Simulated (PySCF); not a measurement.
C₆H₁₃N.
SMILES with atom numbers: `[CH3:1][CH2:2][C@H:3]([CH3:4])[N:5]1[CH2:6][CH2:7]1` (hydrogens: H8, H9, H10 on C1; H11, H12 on C2; H13 on C3; H14, H15, H16 on C4; H17, H18 on C6; H19, H20 on C7)

The same species was optimised twice, with GFN2-xTB and with PBE0-D3(BJ)/def2-SVP (PySCF), and the same property calculations (PySCF, gas phase) were run on both structures.

```csv
coordinate,GFN2-xTB,PBE0-D3(BJ)/def2-SVP,change
C3–C4 (Å),1.526,1.519,-0.007
C6–C7 (Å),1.479,1.484,+0.005
C2–C3 (Å),1.532,1.526,-0.006
C1–C2 (Å),1.523,1.520,-0.003
C3–N5 (Å),1.450,1.453,+0.003
N5–C7 (Å),1.438,1.440,+0.002
N5–C6 (Å),1.438,1.440,+0.002
C1–C2–C3 (°),113.4,114.7,+1.3
C3–N5–C6 (°),118.7,117.5,-1.2
C3–N5–C7 (°),118.4,117.5,-0.9
C2–C3–C4 (°),112.3,113.2,+0.9
C4–C3–N5 (°),108.1,108.8,+0.7
C2–C3–N5 (°),108.0,108.7,+0.7
C6–N5–C7 (°),61.9,62.1,+0.2
N5–C7–C6 (°),59.1,59.0,-0.1
C1–C2–C3–C4 (°),-67,-63,+4
C2–C3–N5–C6 (°),-83,-83,0
```

Rotational constants: A = 4793, B = 1708, C = 1379 MHz (GFN2-xTB) against A = 4785, B = 1704, C = 1376 MHz (PBE0-D3(BJ)/def2-SVP). Point groups within 0.08 Å: C1 and C1.

On the GFN2-xTB structure: lowest singlet, TDDFT (eV) 7.11 [wB97X-D/def2-SVPD]; lowest triplet, Tamm–Dancoff (eV) 7.01 [wB97X-D/def2-SVPD]; isotropic polarisability (au) 79.2 [wB97X-D/def2-SVPD]; HOMO (eV) -8.59 [wB97X-D/def2-SVPD]; LUMO (eV) 2.49 [wB97X-D/def2-SVPD]; dipole (D) 1.07 [wB97X-D/def2-SVPD]; HOMO (eV) -6.65 [PBE0/pcSseg-1]; LUMO (eV) 1.58 [PBE0/pcSseg-1]; dipole (D) 1.08 [PBE0/pcSseg-1]; GIAO shielding of C1 (ppm) 173.8 [PBE0/pcSseg-1]; GIAO shielding of C2 (ppm) 153.0 [PBE0/pcSseg-1]; GIAO shielding of C3 (ppm) 116.5 [PBE0/pcSseg-1]; GIAO shielding of C4 (ppm) 165.5 [PBE0/pcSseg-1]; GIAO shielding of N5 (ppm) 219.1 [PBE0/pcSseg-1]; GIAO shielding of C6/C7 (mean) (ppm) 160.3 [PBE0/pcSseg-1].

Problem. What do these properties become on the PBE0-D3(BJ)/def2-SVP structure?

Solution. 
```csv
property,level,on GFN2-xTB,on PBE0-D3(BJ)/def2-SVP,change
"lowest singlet, TDDFT (eV)",wB97X-D/def2-SVPD,7.11,7.14,+0.03
"lowest triplet, Tamm–Dancoff (eV)",wB97X-D/def2-SVPD,7.01,7.02,+0.01
isotropic polarisability (au),wB97X-D/def2-SVPD,79.2,80.3,+1.1
HOMO (eV),wB97X-D/def2-SVPD,-8.59,-8.64,-0.05
LUMO (eV),wB97X-D/def2-SVPD,2.49,2.46,-0.03
dipole (D),wB97X-D/def2-SVPD,1.07,1.08,+0.01
"energy, GFN2-xTB geometry as zero (kcal/mol)",wB97X-D/def2-SVPD,0.0,-0.9,-0.9
HOMO (eV),PBE0/pcSseg-1,-6.65,-6.71,-0.06
LUMO (eV),PBE0/pcSseg-1,1.58,1.52,-0.06
dipole (D),PBE0/pcSseg-1,1.08,1.09,+0.01
"energy, GFN2-xTB geometry as zero (kcal/mol)",PBE0/pcSseg-1,0.0,-0.6,-0.6
GIAO shielding of C1 (ppm),PBE0/pcSseg-1,173.8,171.9,-1.9
GIAO shielding of C2 (ppm),PBE0/pcSseg-1,153.0,152.9,-0.1
GIAO shielding of C3 (ppm),PBE0/pcSseg-1,116.5,114.9,-1.6
GIAO shielding of C4 (ppm),PBE0/pcSseg-1,165.5,164.5,-1.0
GIAO shielding of N5 (ppm),PBE0/pcSseg-1,219.1,218.0,-1.1
GIAO shielding of C6/C7 (mean) (ppm),PBE0/pcSseg-1,160.3,157.8,-2.5
```

The heavy atoms differ by 0.015 Å rms after alignment. Among bonds between heavy atoms C2–C3 and C3–C4 change most and about equally (-0.007 to -0.006 Å). Changes are differences of the printed values. Neither structure is proved a minimum here.

Conformer computed: `[CH3:1][CH2:2][C@H:3]([CH3:4])[N:5]1[CH2:6][CH2:7]1`: C1–C2–C3–C4 -63°, C2–C3–N5–C6 -83°.

wB97X-D is run here without its empirical dispersion term; that term would change no orbital, density or response property at a fixed geometry.

Wall time of the runs with 20 atoms in the input: PBE0/pcSseg-1 NMR shielding (2 runs), 27 to 33 s each; PBE0-D3(BJ)/def2-SVP geometry optimisation, 73 s; TDDFT wB97X-D/def2-SVPD (2 runs), 1.7 to 1.9 min each. They ran on one thread (processor not recorded). The times give a sense of scale, and aren't a controlled comparison.
